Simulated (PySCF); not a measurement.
C8H8ClP: full NMR table

| Item | Value |
| --- | --- |
| Formula | C8H8ClP |
| SMILES | Clc1cc(C2CC2)ccp1 |
| InChI | InChI=1S/C8H8ClP/c9-8-5-7(3-4-10-8)6-1-2-6/h3-6H,1-2H2 |
| Point group of the computed structure | Cs |
| Carbon signals | 7 |
| Proton signals | 6 |

Bonds (- single, = double, # triple, : aromatic): Cl1-C2, C2:C3, C3:C4, C4-C5, C5-C6, C6-C7, C4:C8, C8:C9, C9:P10, P10:C2, C7-C5. C3 carries H11; C5 carries H12; C6 carries H13, H14; C7 carries H15, H16; C8 carries H17; C9 carries H18. H14, H15 are cis to C4 on the ring; H13, H16 are trans to C4 on the ring.

No relativistic terms, in vacuum, fast rotation and ring inversion assumed for equivalent nuclei, one computed conformer. GFN2-xTB structure; shieldings: GIAO PBE0/pcSseg-1; PySCF 2.14.0 with density-fitted response routines.

Referencing at the same level of theory: TMS for ¹H and ¹³C; ³¹P against H3PO4.

| carbon | δC, type | δH (multiplicity) | HMBC from (2–3 bonds) | span of the C tensor (ppm) |
| --- | --- | --- | --- | --- |
| C2 | 183.4, C | – | H18, H11 | 271 |
| C3 | 133.4, CH | 7.23 (m) | H17, H12 | 204 |
| C4 | 155.5, C | – | H18, H17, H11, H12, H13/H16, H14/H15 | 215 |
| C5 | 20.9, CH | 1.81 (m) | H17, H11, H13/H16, H14/H15 | 87 |
| C6/C7 | 16.0, CH2 | H13 1.21 (m); H14 0.81 (m) | H12, H13/H16, H14/H15 | 68 |
| C8 | 137.3, CH | 7.92 (m) | H18, H11, H12 | 222 |
| C9 | 166.6, CH | 8.94 (m) | H17 | 316 |

Other nuclei:
```
atoms  nucleus                                     environment  δ (ppm)  σ (ppm)
  P10      ³¹P  phosphorus bonded to 2 C, in a 6-membered ring    205.9    112.5
```

1. δC 183.4: aromatic carbon bearing chlorine.
2. δC 166.6, 137.3, 133.4: aromatic CH.
3. δC 155.5: substituted aromatic carbon.
4. δC 20.9, 16.0: three-membered-ring carbon; carbons of three-membered rings are unusually shielded.
5. δH 8.94, 7.92, 7.23: hydrogen on an aromatic CH; aromatic region.

Carbons that carry Cl, above all several Cl atoms, come out too deshielded, partly because spin–orbit coupling is missing. Splittings by ³¹P in the carbon and heteronuclear signals aren't shown, as no couplings were computed. Shifts are as computed. Against solution values, carbons near 30 ppm lie about +3 ppm off and those near 130 ppm about +5 ppm; carbons on Cl a further +6 ppm. Of 1211 compounds with measured shifts, 218 miss one by over three times the rms of a fit or turn the order of signals round; such compounds aren't used in these exercises. Experimental scales use liquid or dissolved standards, which lie at an offset from isolated H3PO4. Multiplicities follow the n + 1 count of equivalent neighbours, as no J values were calculated; m marks all less simple cases, F and P coupling included.

The PBE0/pcSseg-1 NMR shielding run behind this (18 atoms in its input) took 32 s on one thread of Intel Xeon 6975P-C, with a peak memory of 1.1 GiB. The host was shared with other jobs.
